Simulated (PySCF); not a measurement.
The numbers are results of CAM-B3LYP-D3(BJ)/def2-TZVP // CAM-B3LYP-D3(BJ)/def2-SVP (PySCF), not measurements. Isolated molecules, 0 K electronic values unless said otherwise. One relaxed conformer stands for a flexible species; it need not be the lowest. Delta-SCF ions had no search for a lower state. 

Reference species (SMILES): `[InH3]` (neutral, multiplicity 1).

```json
{
 "vertical ionisation energy (Delta-SCF)": "10.69 eV",
 "HOMO–LUMO gap": "8.42 eV"
}
```

Changed species: `C[N](C)[In]([N](C)C)[N](C)C` (0 of 3 N(CH3)2 replaced by H; the reference has 3 of 3 N(CH3)2 replaced by H).

Predict the effect on the vertical ionisation energy (Delta-SCF) and HOMO–LUMO gap.

the vertical ionisation energy (Delta-SCF) falls by 3.28 eV, to 7.41 eV; the HOMO–LUMO gap decreases by 1.02 eV, to 7.40 eV.
